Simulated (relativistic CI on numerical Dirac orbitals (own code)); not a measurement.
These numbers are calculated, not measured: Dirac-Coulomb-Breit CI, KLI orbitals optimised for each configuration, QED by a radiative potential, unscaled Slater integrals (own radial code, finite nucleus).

CI space (outside the closed core 1s2): 2s²2p⁶, 2s²2p⁵3s, 2s²2p⁵3p, 2s²2p⁵3d, 2s2p⁶3s, 2s2p⁶3p, 2s²2p⁵4s, 2s2p⁶3d, 2s²2p⁵4p, 2s²2p⁵4d, 2s²2p⁵4f, 2s²2p⁴3s², 2s²2p⁴3s3p, 2s²2p⁵5s, 2s²2p⁴3s3d, 2s²2p⁵5p, 2s²2p⁴3p², 2s²2p⁵5d, 2s²2p⁵5f, 2s²2p⁵5g, 2s²2p⁴3p3d, 2s2p⁶4s, 2s2p⁵3s², 2s²2p⁴3d², 2s2p⁶4p, 2s2p⁶4d, 2s2p⁵3s3p, 2s2p⁶4f, 2s2p⁵3s3d, 2s2p⁵3p², 2s2p⁵3p3d, 2s2p⁶5s, 2s2p⁶5p, 2s2p⁶5d, 2s2p⁶5f, 2s2p⁶5g. Levels of other configurations are missing.

At this charge energies of transitions that change n are usually good to better than 1 %, and those within a shell (Δn = 0) to a few per cent.

Outline of the computed level scheme of Rf XCV. Lowest level of each configuration: 2s²2p⁶ ¹S0 at 0.0 eV; 2s²2p⁵3s ³P°2 at 16116.7 eV; 2s²2p⁵3p ³D2 at 16379.1 eV; 2s²2p⁵3d ³P°0 at 18692.1 eV; 2s²2p⁵4s ³P°2 at 23974.1 eV; 2s²2p⁵4p ³D2 at 24079.7 eV; 2s2p⁶3s ³S1 at 24284.9 eV; 2s2p⁶3p ³P°1 at 24548.2 eV; 2s²2p⁵4d ³P°0 at 25019.1 eV.

Some strong electric-dipole decays among the lowest 41 levels: 2s²2p⁵3d ¹P°1 → 2s²2p⁶ ¹S0 (1.2e+16 s⁻¹); 2s²2p⁵4d ¹P°1 → 2s²2p⁶ ¹S0 (3.8e+15 s⁻¹); 2s2p⁶3p ³P°1 → 2s²2p⁶ ¹S0 (2.3e+15 s⁻¹); 2s²2p⁵3s ¹P°1 → 2s²2p⁶ ¹S0 (9.3e+14 s⁻¹); 2s²2p⁵3d ³P°1 → 2s²2p⁶ ¹S0 (8.4e+14 s⁻¹); 2s2p⁶3p ³P°0 → 2s²2p⁵3p ³P1 (7.9e+14 s⁻¹); 2s2p⁶3s ¹S0 → 2s²2p⁵3s ¹P°1 (7.4e+14 s⁻¹); 2s2p⁶3p ³P°1 → 2s²2p⁵3p ³D2 (6.4e+14 s⁻¹).

LS names give the leading component of a level, which can be under half, so a name can repeat, a term be missing and a line seem to break the LS rules.

Run time: the calculation behind this took 1.9 s (wall time) on one thread (processor not recorded).
